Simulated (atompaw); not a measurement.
An all-electron radial function and its pseudo partner (Cf (Z = 98))

Columns: radius, all-electron u(r) and pseudo u(r) of the 7s shell (level -4.18 eV) of californium in the configuration [Xe] 4f14 5d10 5f10 6s2 6p6 6d0 7s2 7p0; LDA (PW92), scalar-relativistic, PAW (atompaw) scheme, atompaw 4.2.0.5.

| r (bohr) | all-electron | pseudo |
| --- | --- | --- |
| 0.115 | 0.0709 | -0.0877 |
| 0.231 | -0.1170 | -0.1712 |
| 0.346 | 0.0475 | -0.2443 |
| 0.462 | 0.1657 | -0.3041 |
| 0.577 | 0.1093 | -0.3464 |
| 0.692 | -0.0272 | -0.3695 |
| 0.808 | -0.1564 | -0.3723 |
| 0.923 | -0.2363 | -0.3548 |
| 1.038 | -0.2624 | -0.3186 |
| 1.154 | -0.2436 | -0.2654 |
| 1.269 | -0.1932 | -0.1994 |
| 1.385 | -0.1226 | -0.1232 |
| 1.500 | -0.0428 | -0.0422 |
| 1.615 | 0.0399 | 0.0403 |
| 1.731 | 0.1214 | 0.1215 |
| 1.846 | 0.1972 | 0.1973 |
| 1.962 | 0.2670 | 0.2670 |
| 2.077 | 0.3285 | 0.3285 |
| 2.192 | 0.3821 | 0.3821 |
| 2.308 | 0.4284 | 0.4284 |
| 2.423 | 0.4668 | 0.4668 |
| 2.538 | 0.4983 | 0.4983 |
| 2.654 | 0.5236 | 0.5236 |
| 2.769 | 0.5430 | 0.5430 |
| 2.885 | 0.5573 | 0.5573 |
| 3.000 | 0.5669 | 0.5669 |

(1) How many radial nodes do the two functions have?

(2) At about which radius was the pseudo-wave matched?

(3) Is the pseudo-wave norm-conserving?

## Answers

(1) The all-electron 7s function has n − l − 1 = 6 (the table is too coarse to show those close to the nucleus); the pseudo-wave has 1, since 1 lower shell of the same l stays in the valence.

(2) 2.00 bohr. The columns agree to 0.0005 from 1.61 bohr on; several derivatives are matched, so the curves merge somewhat inside the radius.

(3) No, it belongs to a PAW set: the norm inside the radius is not constrained, and the difference is carried by the augmentation charge.

Cost: the atompaw run behind this took 13 s (wall time) on one thread (processor not recorded).
